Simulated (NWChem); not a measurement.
```
              SMILES   formula       geometry optimised at
-  -----------------  --------  --------------------------
A        C/C(Cl)=C\F   C3H4ClF  B3LYP/6-31G* (spherical d)
B  OC[C@@H](O)[SiH3]  C2H8O2Si  B3LYP/6-31G* (spherical d)
C         OB1C=CC=N1   C3H4BNO  B3LYP/6-31G* (spherical d)
D         OB1C=CN=C1   C3H4BNO  B3LYP/6-31G* (spherical d)
```

Question: Rank by dipole moment, lowest first, as NWChem gives it at Hartree-Fock/def2-SVP. Flexible species stand in one conformer each, which need not be the lowest.

Answer: A (0.42 D), C (1.51 D), D (2.00 D), B (2.43 D)
